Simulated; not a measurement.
Results at the PBE0-D4/def2-TZVP geometry: HOMO–LUMO gap (B3LYP/def2-TZVPP) 10.17 eV; HOMO–LUMO gap (PBE/def2-TZVPP) 8.06 eV; LUMO energy (PBE0/def2-TZVPP) 0.18 eV.

Each molecule was computed in one conformer, which needn't be the lowest.

(1) Which molecule gave them?
A. `C=C[Si](N)(F)OC`
B. `O[Si](F)(F)F`
C. `CC(C)(C)C[SiH3]`
D. `C[SiH]([SiH3])[SiH3]`

Results:

(1) B. The others give `C=C[Si](N)(F)OC`: 6.68, 4.72, -0.41; `C[SiH]([SiH3])[SiH3]`: 7.12, 5.61, -0.25; `CC(C)(C)C[SiH3]`: 8.57, 6.98, 0.66.

B3LYP here is the variant with VWN-RPA as its local correlation; programs differ in this.

Wall times of runs on species here: PBE0-D4/def2-TZVP vibrational analysis (2 runs), 46 s to 3.7 min each. They ran on 2 to 4 threads (processor not recorded). Development build of the program.
